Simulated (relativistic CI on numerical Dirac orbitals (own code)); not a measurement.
## Ac LXXXI: computed level list

Computed by Dirac-Coulomb-Breit CI, KLI orbitals optimised for each configuration, model QED (radiative potential, 1s self-energy scaled to tabulated hydrogen-like ionisation energies), unscaled Slater integrals (own radial code, finite nucleus).

Configuration list (outside the closed core 1s2): 2s²2p⁵, 2s2p⁶, 2s²2p⁴3s, 2s²2p⁴3p, 2p⁶3s, 2s²2p⁴3d, 2p⁶3p, 2p⁶3d, 2s2p⁵3s, 2s2p⁵3p, 2s2p⁵3d, 2s²2p⁴4s, 2s²2p⁴4p, 2s²2p⁴4d, 2s²2p⁴4f, 2s²2p³3s². Levels of other configurations are missing.

```
No.  Configuration  Term    J   E (eV)   %  Landé g       jj configuration (%)
 41        2s2p⁵3p    ²D  3/2  16448.8  59    0.964     2s 2p3/2^3 3p1/2 (100)
 42      2p⁴(3P)3p   ⁴D°  5/2  16718.0  54    1.388  2p1/2 2p3/2^3 3p3/2 (100)
 43      2p⁴(1D)3p   ²P°  1/2  16723.7  38    1.514  2p1/2 2p3/2^3 3p3/2 (100)
 44      2p⁴(3P)3p   ²D°  3/2  16725.6  54    1.168  2p1/2 2p3/2^3 3p3/2 (100)
 45      2p⁴(1D)3p   ²F°  7/2  16733.7  67    1.193  2p1/2 2p3/2^3 3p3/2 (100)
 46      2p⁴(1D)3p   ²P°  3/2  16744.1  39    1.323  2p1/2 2p3/2^3 3p3/2 (100)
 47      2p⁴(1D)3p   ²D°  5/2  16750.6  69    1.162  2p1/2 2p3/2^3 3p3/2 (100)
 48      2p⁴(1D)3p   ²P°  1/2  16823.0  87    0.591  2p1/2 2p3/2^3 3p3/2 (100)
 49      2p⁴(3P)3d    ⁴D  1/2  16895.8  81    0.159  2p1/2 2p3/2^3 3d3/2 (100)
 50      2p⁴(3P)3d    ⁴F  3/2  16909.2  38    0.879   2p1/2 2p3/2^3 3d3/2 (99)
 51      2p⁴(3P)3d    ⁴F  5/2  16913.9  57    0.995  2p1/2 2p3/2^3 3d3/2 (100)
 52      2p⁴(1D)3d    ²G  7/2  16917.9  60    0.965  2p1/2 2p3/2^3 3d3/2 (100)
 53      2p⁴(1D)3d    ²P  1/2  16942.1  35    1.683   2p1/2 2p3/2^3 3d3/2 (99)
 54      2p⁴(1D)3d    ²F  5/2  16944.2  47    1.042  2p1/2 2p3/2^3 3d3/2 (100)
 55      2p⁴(1D)3d    ²D  3/2  16950.9  36    1.164   2p1/2 2p3/2^3 3d3/2 (99)
 56      2p⁴(3P)3d    ⁴D  7/2  17111.2  45    1.282   2p1/2 2p3/2^3 3d5/2 (99)
 57      2p⁴(3P)3d    ²P  3/2  17128.8  47    1.287  2p1/2 2p3/2^3 3d5/2 (100)
 58      2p⁴(3P)3d    ²F  5/2  17129.0  46    1.143  2p1/2 2p3/2^3 3d5/2 (100)
 59      2p⁴(1D)3d    ²G  9/2  17130.6  67    1.146  2p1/2 2p3/2^3 3d5/2 (100)
 60      2p⁴(1D)3d    ²D  5/2  17143.9  61    1.218   2p1/2 2p3/2^3 3d5/2 (99)
 61      2p⁴(1D)3d    ²F  7/2  17151.3  73    1.124  2p1/2 2p3/2^3 3d5/2 (100)
 62      2p⁴(3P)3d    ²D  3/2  17179.8  63    0.910   2p1/2 2p3/2^3 3d5/2 (99)
 63      2p⁴(1D)3d    ²P  1/2  17185.9  61    1.195   2p1/2 2p3/2^3 3d5/2 (99)
 64        2s2p⁵3p    ⁴D  7/2  17278.0  99    1.385      2s 2p3/2^3 3p3/2 (99)
 65        2s2p⁵3p    ²P  3/2  17288.4  56    1.435      2s 2p3/2^3 3p3/2 (99)
 66        2s2p⁵3p    ⁴P  5/2  17296.4  57    1.389      2s 2p3/2^3 3p3/2 (99)
 67        2s2p⁵3p    ²P  1/2  17325.7  46    1.242     2s 2p3/2^3 3p3/2 (100)
 68        2s2p⁵3p    ²D  5/2  17395.9  70    1.242      2s 2p3/2^3 3p3/2 (99)
 69        2s2p⁵3p    ²P  3/2  17405.6  53    1.238      2s 2p3/2^3 3p3/2 (99)
 70        2s2p⁵3p    ²S  1/2  17444.8  57    1.756      2s 2p3/2^3 3p3/2 (99)
```

Energies count from the lowest computed level; ° marks odd parity. Percentages are summed over parent terms; the parents shown are those of the largest component, closed shells are left out there. Filled j subshells are mostly left out of the jj labels.

The mean weight of the leading LS term, summed over parents, in these 30 levels is 57 %, and that of the leading jj configuration (from the same eigenvectors) 100 %, so jj coupling describes them better and the LS labels are nominal.

At this charge energies of transitions that change n are usually good to better than 1 %, and those within a shell (Δn = 0) to a few per cent.

LS names give the leading component of a level, which can be under half, so a name can repeat, a term be missing and a line seem to break the LS rules.

Timing: the run behind this took 0.39 s of wall time on one thread (processor not recorded).
